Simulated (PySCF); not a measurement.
**Electron correlation in Pu⁷⁸⁺ (plutonium, charge +78)**

[Ne] 3s2 3p4, high-spin 3P determinant. All numbers are calculated (PySCF 2.14, no relativity, point nucleus, in an even-tempered Gaussian basis (16 s from 27 bohr⁻², ratio 2.5; 10 p from 35 bohr⁻², ratio 2.5; 4 d from 140 bohr⁻², ratio 2.7; 4 f from 210 bohr⁻², ratio 2.7)). Frozen: 1s2; 14 electrons correlated; the 17 highest virtual orbitals of each spin left out.

```csv
level,correlation energy (mhartree)
CCSD,-575.53
(T),-0.53
CCSD(T),-576.06
```

Diagnostics: T1 = 0.00028, D1 = 0.0013, largest double amplitude 0.015.

Task: Is a single reference adequate?

Result: Yes, within this model without spin-orbit coupling: T1 lies below 0.03 and no double amplitude reaches 0.07.

At this charge a non-relativistic calculation is a model, useful for the Z dependence of the correlation energy.

Spin-orbit coupling is strong in this species, so the high-spin LS determinant is a model state.
